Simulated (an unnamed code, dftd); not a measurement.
System: C$_{2}$H$_{4}$OS, charge 0, singlet. C2H4OS (1,3-oxathietane, SMILES C1OCS1).
B3LYP-D3(BJ)/def2-TZVP minimum from the unnamed code:
```xyz
8

C      1.0612    -0.4314     0.1769
O     -0.0397    -0.9624     0.9117
C     -1.0853    -0.1533     0.3770
S      0.0326     0.7900    -0.7484
H      1.8042     0.0306     0.8294
H      1.5265    -1.1827    -0.4635
H     -1.8337    -0.7474    -0.1503
H     -1.5560     0.4660     1.1425
```
Charge 0, spin multiplicity 1.

Quantity: atomisation energy (electronic, to ground-state atoms), in kcal/mol. Open shells are spin-unrestricted; no spin-orbit coupling. Cores are frozen in correlated methods. Rows without X2C or -DK are non-relativistic. CBS(X,Y): correlation extrapolated as X^-3, Hartree-Fock from the larger set. A bracket is a step between two methods taken in the basis named. The functionals are non-relativistic, so their misses hold any scalar relativity. Double hybrids freeze cores in their MP2 part. 'core' is core correlation in cc-pwCVTZ (1s frozen past Ne), 'X2C' scalar relativity in cc-pVTZ-DK, both at CCSD(T). Where a partner has so few electrons that a lower coupled-cluster level is exact, that level stands in.

| level | program | atomisation energy (kcal/mol) | difference against the last row |
|---|---|---|---|
| HF/cc-pV(T+d)Z | unnamed code | 486.6 | -226.0 |
| PBE-D3(BJ)/def2-TZVPD | unnamed code + dftd3 | 735.2 | 22.6 |
| r2SCAN-D4/def2-TZVPD | unnamed code + dftd4 | 712.7 | 0.1 |
| B2PLYP/def2-TZVPD | unnamed code | 698.9 | -13.7 |
| CCSDT(Q)/cc-pV(D+d)Z | unnamed code | 648.8 | -63.8 |
| CCSD(T)/CBS(cc-pV(T+d)Z,cc-pV(Q+d)Z) + [CCSDT(Q) - CCSD(T)]/cc-pV(D+d)Z + core + X2C | unnamed code | 712.6 | 0.0 |
